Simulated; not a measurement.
All-electron atom: Ga XVII in [Ne] 3s1.75 3p3 4f0.25 (fractional occupations, a model configuration). Method: scalar-relativistic Kohn-Sham, PBEsol, spin-unpolarised, spherical densities, finite nucleus; Fermi nuclear charge, rms radius 3.9973 fm; computed with a radial shooting solver on a logarithmic mesh with Libxc functionals.

Normalised radial functions P(r) = r R(r), r in bohr:

r	1s	3s	4f
0.005434	1.6413	0.2385	0.0000
0.006908	1.9811	0.2869	0.0000
0.008781	2.3620	0.3403	0.0000
0.01116	2.7723	0.3960	0.0000
0.01419	3.1899	0.4492	0.0000
0.01819	3.5911	0.4934	0.0000
0.02312	3.8981	0.5135	0.0000
0.02939	4.0625	0.4955	0.0001
0.03736	4.0211	0.4210	0.0003
0.0475	3.7291	0.2729	0.0007
0.06038	3.1848	0.0434	0.0016
0.07737	2.4251	-0.2648	0.0038
0.09836	1.6293	-0.5813	0.0088
0.125	0.9266	-0.8232	0.0193
0.159	0.4270	-0.8688	0.0411
0.2021	0.1509	-0.6128	0.0836
0.2569	0.0381	-0.0421	0.1613
0.3266	0.0063	0.6983	0.2916
0.4185	0.0006	1.3360	0.4946
0.532	0.0000	1.5365	0.7434
0.6763	0.0000	1.2582	0.9801
0.8597	0.0000	0.7347	1.0971
1.093	0.0000	0.2934	1.0024
1.389	0.0000	0.0743	0.7064
1.78	0.0000	0.0099	0.3458
2.263	0.0000	0.0007	0.1116
2.877	0.0000	0.0000	0.0208

1s: eigenvalue -10814.2 eV, 0 radial nodes, <r> = 0.0486 bohr, 90 % of the charge inside 0.0869 bohr. 3s: eigenvalue -626.55 eV, 2 radial nodes at r = 0.0627, 0.261 bohr, <r> = 0.558 bohr, 90 % of the charge inside 0.811 bohr. 4f: eigenvalue -240.63 eV, 0 radial nodes, <r> = 1.00 bohr, 90 % of the charge inside 1.47 bohr.

Timing: the calculation behind this took 0.07 s of wall time on one thread (processor not recorded).
